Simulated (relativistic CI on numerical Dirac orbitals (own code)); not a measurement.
# Line list: Forbidden lines, Sg³²⁺

Calculated at this level of theory: Dirac-Coulomb-Breit CI, KLI orbitals optimised for each configuration, a model potential for QED, unscaled Slater integrals (own radial code, finite nucleus).

Configurations in the expansion (outside the closed core [Kr] 4d10 4f14): 5s2 5p6 5d6, 5s2 5p6 5d5 5f, 5s2 5p5 5d7, 5s2 5p6 5d5 6s, 5s2 5p6 5d5 5g, 5s2 5p5 5d6 5f, 5s 5p6 5d7, 5s2 5p6 5d4 5f 6s, 5s2 5p6 5d5 6p, 5s2 5p5 5d6 5g, 5s 5p6 5d6 5f, 5s2 5p6 5d4 6s 6p, 5s2 5p6 5d5 7s, 5s 5p6 5d6 6s, 5p6 5d7 6p, 5s2 5p6 5d4 6s2, 5s2 5p6 5d3 5f 6s2, 5s2 5p6 5d3 5g 6s2, 5s2 5p5 5d4 5f 6s2, 5p6 5d8, 5p5 5d9, 5p5 5d8 5f. Double excitations out of closed p, d and f shells are left out; levels of such configurations are missing from the list, as are those of other unlisted configurations, and high levels can miss mixing partners. These lack a partner that the ground configuration has and come out too high: 5s2 5p5 5d6 5g.

```tsv
λ vac (nm)	Lower	Upper	Type	A (s⁻¹)	log gf
39.917	5s2 5p6 5d6 3H_4 [18]	5s2 5p6 5d6 1G_4 [31]	M1	2.50e+05	-4.27
40.818	5s2 5p6 5d6 3G_5 [7]	5s2 5p6 5d6 1G_4 [24]	M1	1.15e+05	-4.59
41.200	5s2 5p6 5d6 3F_4 [1]	5s2 5p6 5d6 3D_3 [10]	M1	5.78e+04	-4.99
41.665	5s2 5p6 5d6 3H_5 [20]	5s2 5p6 5d6 1G_4 [31]	M1	1.50e+05	-4.45
42.367	5s2 5p6 5d6 5D_3 [4]	5s2 5p6 5d6 5D_3 [19]	M1	1.30e+05	-4.61
42.560	5s2 5p6 5d6 5D_2 [16]	5s2 5p6 5d6 3P_1 [30]	M1	5.60e+05	-4.34
42.878	5s2 5p6 5d6 5D_4 [5]	5s2 5p6 5d6 5D_3 [19]	M1	1.13e+05	-4.66
43.957	5s2 5p6 5d6 5D_4 [5]	5s2 5p6 5d6 3H_4 [18]	M1	2.69e+05	-4.15
44.265	5s2 5p6 5d6 3H_6 [8]	5s2 5p6 5d6 1I_6 [21]	M1	8.20e+04	-4.50
45.308	5s2 5p6 5d6 3F_4 [1]	5s2 5p6 5d6 3G_5 [7]	M1	3.93e+04	-4.88
45.574	5s2 5p6 5d6 3P_2 [2]	5s2 5p6 5d6 3F_2 [9]	M1	1.15e+05	-4.75
45.984	5s2 5p6 5d6 3G_5 [7]	5s2 5p6 5d6 3H_5 [20]	M1	5.42e+04	-4.72
46.203	5s2 5p6 5d6 3H_6 [8]	5s2 5p6 5d6 3H_5 [20]	M1	1.06e+05	-4.43
46.606	5s2 5p6 5d6 5D_3 [4]	5s2 5p6 5d6 5D_2 [16]	M1	3.18e+05	-4.29
47.234	5s2 5p6 5d6 3D_3 [10]	5s2 5p6 5d6 3F_3 [22]	M1	8.62e+04	-4.69
49.761	5s2 5p6 5d6 5D_1 [6]	5s2 5p6 5d6 5D_2 [16]	M1	9.52e+04	-4.75
49.956	5s2 5p6 5d6 3F_4 [1]	5s2 5p6 5d6 5D_4 [5]	M1	1.75e+05	-4.23
50.668	5s2 5p6 5d6 3F_4 [1]	5s2 5p6 5d6 5D_3 [4]	M1	1.43e+05	-4.41
52.253	5s2 5p6 5d6 3P_2 [2]	5s2 5p6 5d6 5D_1 [6]	M1	2.01e+05	-4.61
56.251	5s2 5p6 5d6 3P_2 [2]	5s2 5p6 5d6 5D_3 [4]	M1	5.13e+04	-4.77
```

Terms are leading LS components. Brackets give the number of a level in order of energy, since labels repeat. The list gives strong lines, with weight on those to low levels, among the lowest 400 of 10701 levels, so that lines to higher ones, which can be the strongest, are missing. Levels whose partners in the same complex of configurations lie outside the list can be far off, and so can their lines. Rates are taken at the computed energies, electric ones in the length gauge.

At this charge energies of transitions that change n are usually good to better than 1 %, and those within a shell (Δn = 0) to a few per cent. Terms inside the open d or f shell come out 10 to 20 % too wide with unscaled integrals.

LS names give the leading component of a level, which can be under half, so a name can repeat, a term be missing and a line seem to break the LS rules.

Time and hardware: the run behind this needed 12 s of wall time on one thread of Intel Xeon 6975P-C (Granite Rapids). The host was shared with other jobs.
